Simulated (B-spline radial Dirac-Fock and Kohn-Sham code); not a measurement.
## Po: eigenvalues, ΔSCF and the reference

System: the free polonium atom in the configuration [Xe] 4f14 5d10 6s1 6p5 (not the ground configuration).

The density-functional columns are spherical, spin-unpolarised Dirac-Kohn-Sham results without Breit or QED terms: −ε is minus the orbital energy of the initial state and ΔSCF the difference of two total energies. The reference in the last column comes from Dirac-Fock energy differences between relaxed states, corrected for Breit and QED terms. All numbers are from a B-spline atomic structure program, in eV; a selection of levels is shown. For the 1s level of heavy atoms much of the gap between ΔSCF and the reference is the Breit and QED part, -536.4 eV here; for other levels the error of the functional can be larger.

```
     level   LDA −ε  LDA ΔSCF  Dirac-Fock
    K (1s)  92964.9   93630.4     93104.1
   L1 (2s)  16767.4   16891.9     16943.7
L2 (2p1/2)  16131.1   16293.2     16247.5
L3 (2p3/2)  13677.5   13809.7     13819.4
   M1 (3s)   4069.8    4106.5      4170.8
M2 (3p1/2)   3779.1    3818.9      3859.1
M3 (3p3/2)   3228.0    3263.0      3308.1
M4 (3d3/2)   2748.0    2790.4      2804.8
M5 (3d5/2)   2631.5    2672.2      2690.3
   N1 (4s)    946.7     963.1      1004.6
N2 (4p1/2)    819.4     835.8       868.2
N3 (4p3/2)    682.4     697.6       730.5
N4 (4d3/2)    474.3     489.4       508.9
N5 (4d5/2)    448.7     463.5       483.2
N6 (4f5/2)    177.8     192.5       192.7
N7 (4f7/2)    171.8     186.4       187.0
O2 (5p1/2)    127.9     136.0       143.1
O4 (5d3/2)    36.76     43.37       42.91
O5 (5d5/2)    33.28     39.73       39.42
   P1 (6s)    18.03     22.51       23.36
 P2,3 (6p)     6.62     10.29        8.71
```

Values without a named source are computed, but for edge energies of neutral atoms, which are taken from tables.
